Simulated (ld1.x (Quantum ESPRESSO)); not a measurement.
Scattering properties, TM potential for Fr (Z = 87)

| Item | Value |
| --- | --- |
| Element | francium (Fr) |
| Generator | ld1.x (Quantum ESPRESSO) 7.5 |
| Type | norm-conserving Troullier–Martins (Kleinman–Bylander form) |
| Functional | LDA (PZ) |
| Relativity | scalar-relativistic |
| Frozen core | [Xe] 4f14 5d10 |
| Valence charge | 9 |
| Reference configuration | 6s2 6p6 6d0 7s1 7p0 |
| Partial waves | 6s (bound): rc 2.65 bohr; 6p (bound): rc 2.10 bohr; 6d (bound, empty): rc 4.20 bohr |
| Local potential | the d channel |
| Core correction | none |

Occupied shells without a wave of their own: 7s. They enter only through the test configuration that unscreens the potential.

The phase is arctan(r·u′/u) with u = r·R(r), unwrapped; energies in Ry, scanned from -4 to 5 Ry. A pole is an energy at which the radial function vanishes at the test radius. The pseudo phase is shifted by a multiple of π to meet the all-electron one at the reference energy, and phase errors are pseudo minus all-electron; the curves can meet again beyond the range given. Levels narrower than the energy grid can be missing from the lists of poles. n/a: not evaluated, since a narrow level or a reset projector energy made the automatic matching unsafe.

**Question.** For each channel, where are the poles, and over which energies does the pseudopotential scatter like the atom?

**Answer.**

```
channel  radius (bohr)  reference energy (Ry)  poles, all-electron      poles, pseudo  unbroken range about the reference energy with phases within 0.05 rad  phase error 1 Ry above the reference energy (rad)
      s           4.55                  -2.11           0.65, 3.84         0.45, 2.58                                                                    n/a                                                n/a
      p           4.55                  -0.91    -0.86, 1.43, 4.88  -0.86, 1.38, 4.18                                                              below 2.2                                             -0.009
      d           4.55                  -0.02           0.42, 2.78         0.42, 2.64                                                              below 1.2                                             -0.014
```

Phases in the s channel:

| E (Ry) | all-electron | pseudo |
| --- | --- | --- |
| -4.00 | 1.455 | 1.455 |
| -3.76 | 1.451 | 1.451 |
| -3.52 | 1.446 | 1.446 |
| -3.28 | 1.441 | 1.441 |
| -3.04 | 1.435 | 1.435 |
| -2.80 | 1.428 | 1.428 |
| -2.56 | 1.419 | 1.419 |
| -2.32 | 1.407 | 1.407 |
| -2.08 | -1.696 | -1.696 |
| -1.84 | -1.747 | -1.747 |
| -1.60 | -1.766 | -1.767 |
| -1.36 | -1.790 | -1.791 |
| -1.12 | -1.823 | -1.824 |
| -0.88 | -1.875 | -1.878 |
| -0.64 | -1.972 | -1.982 |
| -0.40 | -2.217 | -2.276 |
| -0.16 | -3.233 | -3.591 |
| 0.08 | -4.311 | -4.447 |
| 0.32 | -4.575 | -4.653 |
| 0.56 | -4.684 | -4.755 |
| 0.80 | -4.751 | -4.841 |
| 1.04 | -4.808 | -4.958 |
| 1.28 | -4.871 | -5.262 |
| 1.52 | -4.962 | -6.790 |
| 1.76 | -5.152 | -7.548 |
| 2.00 | -5.841 | -7.714 |
| 2.24 | -7.176 | -7.789 |
| 2.48 | -7.551 | -7.837 |
| 2.72 | -7.679 | -7.876 |
| 2.96 | -7.745 | -7.913 |
| 3.20 | -7.786 | -7.957 |
| 3.44 | -7.816 | -8.022 |
| 3.68 | -7.840 | -8.152 |
| 3.92 | -7.861 | -8.636 |
| 4.16 | -7.881 | -10.285 |
| 4.40 | -7.902 | -10.716 |
| 4.64 | -7.925 | -10.836 |
| 4.88 | -7.953 | -10.893 |

Run time: the run behind this needed 1.9 s of wall time on one thread (processor not recorded).
